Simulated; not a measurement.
Program: an electronic-structure code.

Input file:

```yaml
accuracy: low
crystal:
  lattice:
    - [11.518769, 0.0, 0.0]
    - [3.83959, 6.650365, 0.0]
    - [0.0, 0.0, 20.128765]
  atoms:
    - { symbol: H, position: [0.1111111, 0.1666667, 0.0496801] }
    - { symbol: H, position: [0.4444444, 0.1666667, 0.0496801] }
    - { symbol: H, position: [0.7777778, 0.1666667, 0.0496801] }
    - { symbol: H, position: [0.1111111, 0.6666667, 0.0496801] }
    - { symbol: H, position: [0.4444444, 0.6666667, 0.0496801] }
    - { symbol: H, position: [0.7777778, 0.6666667, 0.0496801] }
    - { symbol: Si, position: [0.1111111, 0.1666667, 0.1242004] }
    - { symbol: Si, position: [0.4444444, 0.1666667, 0.1242004] }
    - { symbol: Si, position: [0.7777778, 0.1666667, 0.1242004] }
    - { symbol: Si, position: [0.1111111, 0.6666667, 0.1242004] }
    - { symbol: Si, position: [0.4444444, 0.6666667, 0.1242004] }
    - { symbol: Si, position: [0.7777778, 0.6666667, 0.1242004] }
    - { symbol: Si, position: [-0.1111111, 0.3333333, 0.1631373] }
    - { symbol: Si, position: [0.2222222, 0.3333333, 0.1631373] }
    - { symbol: Si, position: [0.5555556, 0.3333333, 0.1631373] }
    - { symbol: Si, position: [-0.1111111, 0.8333333, 0.1631373] }
    - { symbol: Si, position: [0.2222222, 0.8333333, 0.1631373] }
    - { symbol: Si, position: [0.5555556, 0.8333333, 0.1631373] }
    - { symbol: Si, position: [-0.1111111, 0.3333333, 0.2799482] }
    - { symbol: Si, position: [0.2222222, 0.3333333, 0.2799482] }
    - { symbol: Si, position: [0.5555556, 0.3333333, 0.2799482] }
    - { symbol: Si, position: [-0.1111111, 0.8333333, 0.2799482] }
    - { symbol: Si, position: [0.2222222, 0.8333333, 0.2799482] }
    - { symbol: Si, position: [0.5555556, 0.8333333, 0.2799482] }
    - { symbol: Si, position: [0.0, 0.0, 0.3188852] }
    - { symbol: Si, position: [0.3333333, 0.0, 0.3188852] }
    - { symbol: Si, position: [0.6666667, 0.0, 0.3188852] }
    - { symbol: Si, position: [0.0, 0.5, 0.3188852] }
    - { symbol: Si, position: [0.3333333, 0.5, 0.3188852] }
    - { symbol: Si, position: [0.6666667, 0.5, 0.3188852] }
    - { symbol: F, position: [0.3333333, 0.0, 0.4038382] }
    - { symbol: F, position: [0.6666667, 0.0, 0.4038382] }
    - { symbol: F, position: [0.0, 0.5, 0.4038382] }
    - { symbol: F, position: [0.3333333, 0.5, 0.4038382] }
    - { symbol: F, position: [0.6666667, 0.5, 0.4038382] }
    - { symbol: C, position: [0.1656189, 0.2521343, 0.4836212] }
    - { symbol: H, position: [0.0631776, 0.3457457, 0.501506] }
    - { symbol: H, position: [0.206175, 0.0982583, 0.501506] }
    - { symbol: H, position: [0.2284986, 0.31149, 0.501506] }
basis:
  ecutwfc: 420.0
kpoints:
  mp_grid: { grid: [1, 2, 1] }
hamiltonian:
  xc: pbesol
  pseudopotentials: { kind: paw, paw: { folder: soft_1 } }
scf:
  occupations: { method: fermi_dirac, width: 0.05 }
  lower_state_search: "off"
  max_iter: 69
md:
  timestep: 0.5
  n_steps: 25
  ensemble: nve
  initial_velocities: zero
  seed: 153938
  initial_site_velocities:
    - { site: 35, velocity: [0.0, 0.0, -0.080109] }
    - { site: 36, velocity: [0.0, 0.0, -0.080109] }
    - { site: 37, velocity: [0.0, 0.0, -0.080109] }
    - { site: 38, velocity: [0.0, 0.0, -0.080109] }
  constraints: [{ sites: [0, 1, 2, 3, 4, 5, 6, 7, 8, 9, 10, 11] }]
  masses: [{ species: H, mass: 0.0 }]
```

Launched with:

```bash
$ dft run input.yaml --threads 2 --pin off --max-ram 5120MiB --backend cpu --events-out ev --progress --plain --runs-dir out
```

Does this input run?

The input was rejected before any iteration.

```
Error: invalid value for `md.masses[].mass`: must be finite and > 0; got 0 u
```

Time and hardware: the PBEsol dynamics run behind this (39 atoms in its input) lasted 0.03 s of wall time on 2 threads of Arm Neoverse V1. The host was shared, so the time is rough. The program was a development build.
